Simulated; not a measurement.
Trial structure: LaF3 (intended: bonds La1–F2, La1–F3, La1–F4), bond La1-F4 stretched by 0.5 A.

```xyz
4

La    -0.1055     0.0502    -0.0448
F     -1.7876    -0.9806     0.0048
F     -0.0869     1.8729    -0.8012
F      1.9799    -0.9424     0.8412
```
Charge 0, spin multiplicity 3.

**Question.** Describe the outcome of relaxing it with PBE0/def2-TZVP with def2 ECPs, unrestricted.

**Answer.** After 9 energy evaluations the energy has fallen by 18.4 kcal/mol and the intended bonds are there. The end point (C2v): first-order saddle, 46i cm⁻¹. The lowest imaginary mode moves mainly F4, F2, F3. The symmetry of the start probably held the run here.
Pushed off the saddle, the structure relaxes by a further 0.22 kcal/mol and now the bonds are those of the previous point (now against before: sorted bond angles differing by up to 24°). The end point (C2v): minimum.

Final geometry:
Bonds (Å): La1–F2 2.181, La1–F3 2.201, La1–F4 2.181; angles (°): F2–La1–F3 131.5, F2–La1–F4 97.0, F3–La1–F4 131.6.

Another start of this set ends 7.77 kcal/mol lower at this level (same bonds; that end against this one: F–La 2.12/2.29/2.41 against 2.18/2.20 Å; sorted bond angles differing by up to 48°, perhaps another electronic state; Cs). At the end point <S²> = 2.01. Spin–orbit coupling is left out, which matters for heavy atoms. The multiplicity was held at 3, which is an excited state: the ground state of LaF3 is a closed-shell singlet (La³⁺ with three F⁻), not computed here, so these geometries are not those of the ground-state molecule. Bonds are judged by distance (1.2 times the sum of covalent radii, 1.32 for bridging hydrogen, 1.5 where pieces are held stiffly; atoms across a flat four-ring of two O, N, S or halogen bridges, and doubly bridged s-block atoms, are not joined).
